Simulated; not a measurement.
Values are calculated unless marked as measured or tabulated.
Species: Te+. Configuration: [Kr] 4d10 5s2 5p3. Level of theory: non-relativistic Kohn-Sham, PBE, spin-polarised, spherical densities, point nucleus; open shells are filled with parallel spins first (spin-orbit coupling, left out, can overturn this in heavy ions); relativity is left out, which matters for an element this heavy (a radial shooting solver on a logarithmic mesh with Libxc functionals).

Unscreened Slater integrals over Kohn-Sham orbitals (eV). They are taken over the spin-up orbitals.

F0(5p,5p): 9.8894
F2(5p,5p): 5.3413
F0(5p,5s): 10.622
G1(5p,5s): 7.1412
F0(5p,4d): 12.439
F2(5p,4d): 3.2469
G1(5p,4d): 0.99429
G3(5p,4d): 0.91533
F0(5p,4p): 12.608
F2(5p,4p): 2.7714
G0(5p,4p): 0.51918
G2(5p,4p): 0.66385
F0(5s,5s): 11.592
F0(5s,4d): 14.281
G2(5s,4d): 1.5646
F0(5s,4p): 14.530
G1(5s,4p): 0.92421
F0(4d,4d): 25.469
F2(4d,4d): 12.863
F4(4d,4d): 8.5152
F0(4d,4p): 27.202
F2(4d,4p): 13.839
G1(4d,4p): 17.623
G3(4d,4p): 10.914
F0(4p,4p): 29.329
F2(4p,4p): 15.415

Derived for the open shells (J is the average intra-shell exchange parameter used in DFT+U). 5p: J = F2/5 = 1.068 eV.

Cost: the calculation behind this took 0.32 s of wall time on one thread (processor not recorded).
